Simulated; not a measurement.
Saddle point of C$_{2}$H$_{9}$AlO$_{2}$, closed shell (C₂H₇AlO ([CH3][Al]([CH3])[OH]) + H₂O → CH₅AlO₂ ([CH3][Al]([OH])[OH]) + CH₄; bonds formed: C2–H5; dative contacts that become bonds: Al1–O6; bonds broken: Al1–C2, H5–O6), PBE0-D4/def2-TZVP structure:

Al1  (0.200, -0.418, -0.161)
C2  (0.333, 1.599, 0.490)
C3  (-1.448, -1.267, 0.430)
O4  (1.733, -1.178, -0.054)
H5  (0.349, 1.198, -0.941)
O6  (0.195, 0.421, -1.828)
H7  (0.922, 2.465, 0.168)
H8  (0.860, 1.249, 1.388)
H9  (-0.652, 1.960, 0.792)
H10  (-1.567, -2.262, -0.010)
H11  (-2.326, -0.679, 0.149)
H12  (-1.475, -1.391, 1.517)
H13  (1.884, -1.995, 0.416)
H14  (0.992, 0.297, -2.354)
(Å)

Energies are electronic, without zero-point energy. Barriers and step energies count from the start structure reached by relaxing down the imaginary mode; all methods use the PBE0-D4 structures, on which another method's saddle can fall below an end. Basis: def2-TZVPP, with def2-QZVPP for the basis limit; cores frozen in the correlated methods. B3LYP uses VWN-RPA correlation. Extrapolation: Hartree–Fock as exp(−7.88 √X), correlation as X^−2.97.

| method | barrier (kcal/mol) | step energy (kcal/mol) |
| --- | --- | --- |
| SPW92 | 10.24 | -12.06 |
| PBE-D4 | 13.43 | -16.85 |
| BLYP-D4 | 15.46 | -20.41 |
| r2SCAN-D4 | 14.56 | -17.62 |
| B97M-V | 18.40 | -18.61 |
| PBE0-D4 | 16.14 | -16.27 |
| B3LYP-D4 | 17.43 | -19.60 |
| r2SCAN0-D4 | 16.73 | -17.03 |
| BHLYP-D4 | 20.82 | -19.25 |
| CAM-B3LYP-D4 | ? | -18.77 |
| wB97X-V | 18.30 | -17.77 |
| wB97M-V | 18.41 | -17.29 |
| B2PLYP | 18.14 | -19.54 |
| PBE-QIDH | ? | -16.60 |
| RPA on PBE | 18.92 | -18.11 |
| HF | ? | -22.23 |
| MP2 | 17.65 | -18.29 |
| CCSD | 20.69 | -18.35 |
| CCSD(T) | 19.23 | -17.77 |

(1) Fill in the withheld barriers. (Judge from chemistry; the value comes from the calculation.)

The T1 diagnostic stays at or below 0.012.

## Answers

(1) Computed: HF 27.73; PBE-QIDH 17.96; CAM-B3LYP-D4 18.02 kcal/mol. Each is the energy of the saddle less that of the start structure, by the same method.

For comparison, the barrier by CCSD(T) at an estimated basis limit (MP2 extrapolated from triple and quadruple zeta, plus CCSD(T) − MP2 in triple zeta) is 19.05 kcal/mol.

The step is the kind of ligand exchange by which a precursor binds to a hydroxyl group, or is hydrolysed, in atomic layer deposition of oxides.

Labels in which every atom is bracketed show which atoms are joined, not bond orders.

For scale, one of the runs: CCSD(T)/def2-TZVPP, 292 basis functions, launched by `dft run in.yaml --threads 8 --pin off --events-out ev --progress --plain --max-ram 19148MiB`. Time: 3.2 min of wall clock on 8 CPU threads of an Intel Xeon; the host was shared. Peak host memory: 9.6 GiB.
